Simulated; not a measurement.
C₃H₅O, charge -1, singlet, geometry from GFN2-xTB (a gas-phase anion, which may not be bound at this level); CCSD/3-21G.

Starting point, a job that works:

Input for the program:
Input:
```yaml
crystal:
  periodic: [false, false, false]
  atoms:
    - {symbol: O, position_ang: [-0.67653394, 0.12080852, 1.21849510]}
    - {symbol: C, position_ang: [-0.06126888, 0.12894007, 0.10847307]}
    - {symbol: C, position_ang: [0.32612189, 1.21183915, -0.61146032]}
    - {symbol: C, position_ang: [0.29018244, -1.25671085, -0.49963221]}
    - {symbol: H, position_ang: [0.90307626, -1.82217287, 0.20553908]}
    - {symbol: H, position_ang: [0.12514782, 2.21732524, -0.26908379]}
    - {symbol: H, position_ang: [0.85011731, 1.12295012, -1.55489426]}
    - {symbol: H, position_ang: [0.83013761, -1.16372880, -1.44247163]}
    - {symbol: H, position_ang: [-0.62642017, -1.82525203, -0.67133345]}
basis:
  gaussian:
    orbitals: 3-21G.json
total_charge: -1
magnetization: {spin_polarized: false}
correlation: {method: ccsd}
```
The basis file holds 3-21G in the JSON format of the Basis Set Exchange.

It converges to -190.66495 Eh.

Edit:
```diff
   gaussian:
-    orbitals: 3-21G.json
+    orbital: 3-21G.json
 total_charge: -1
```

### Question
Predict the outcome of the edited job.

### Answer
A key is misspelt. The program stops before any SCF cycle: `Error: YAML parse error: error: line 15 column 5: unknown field 'orbital', expected one of orbitals, fitting, final_grid, nuclear_model, ghost_atoms, point_charges, symmetry_tolerance_ang, pivot_positions_ang, initial_orbitals, maximum_overlap, occupation`.

Edit:
```diff
 correlation: {method: ccsd}
+accuracy: tight
```

### Question
What does the program do after this edit?

### Answer
accuracy has a value that isn't offered. The program stops before any SCF cycle: `Error: YAML parse error: error: line 19 column 1: unknown variant 'tight', expected one of low, medium, high`.

Edit:
```diff
 magnetization: {spin_polarized: false}
-correlation: {method: ccsd}
+correlation: {method: ccsd, frozen_orbitals: {"O": 0}}
```

### Question
Predict the outcome of the edited job.

### Answer
frozen_orbitals names only one element. The program stops before any SCF cycle: `Error: "frozen_orbitals" has no count for C`.

Edit:
```diff
   atoms:
-    - {symbol: O, position_ang: [-0.67653394, 0.12080852, 1.21849510]}
+    - {symbol: O, position: [-0.67653394, 0.12080852, 1.21849510]}
```

### Question
Predict the outcome of the edited job.

### Answer
position was typed without its unit. The program stops before any SCF cycle: `Error: invalid value for 'crystal.atoms': an atom of a molecule in open space has symbol and position_ang alone`.
